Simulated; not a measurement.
Cartesian coordinates (Å):
```xyz
6

B      0.2012     1.1553    -0.3249
N     -0.9965     1.2315     0.2688
B     -0.6382    -0.1833     0.2897
B      0.9301    -0.2348    -0.4945
H     -1.3103    -1.0438     0.7517
H      1.8137    -0.9249    -0.8420
```
Charge 0, spin multiplicity 1.

Level of theory: frozen-core CCSD(T)/cc-pVTZ // B3LYP-D3(BJ)/def2-TZVP.

```
Property                       Result
----------------------  -------------
HF energy               -129.63204 Ha
MP2 correlation energy    -0.47418 Ha
```

Estimate the CCSD correlation energy, the (T) correction, the total energy and the T1 diagnostic.


The CCSD correlation energy is -0.49548 Ha and the (T) correction comes out as -0.02762 Ha. The CCSD(T) total energy is -130.15514 Ha and the T1 diagnostic is 0.017.
